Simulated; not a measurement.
C3H7BO2, SMILES CB1OC[C@H]1O.

Coordinates come from a B3LYP-D3(BJ)/def2-SVP optimisation. The structure was generated by enumeration; whether it is a known compound was not checked. The values are those of a single conformer.

Two levels are set side by side: PBE/def2-SVPD and PBE0/def2-SVPD. Energy differences of separate SCF runs at the same geometry; the states with an electron removed or added have multiplicity 2 and 2. Differences are taken from unrounded values.

| quantity | PBE |
|---|---|
| vertical ionisation energy (eV) | 9.51 |
| vertical singlet–triplet gap (eV) | 5.11 |

Problem. These are the PBE values. What does PBE0 give? (An estimate is asked for; the answer gives what the named calculation found.)

Solution. 
```
quantity                           PBE0  PBE minus PBE0
---------------------------------  ----  --------------
vertical ionisation energy (eV)    9.91           -0.39
vertical singlet–triplet gap (eV)  5.55           -0.44
```
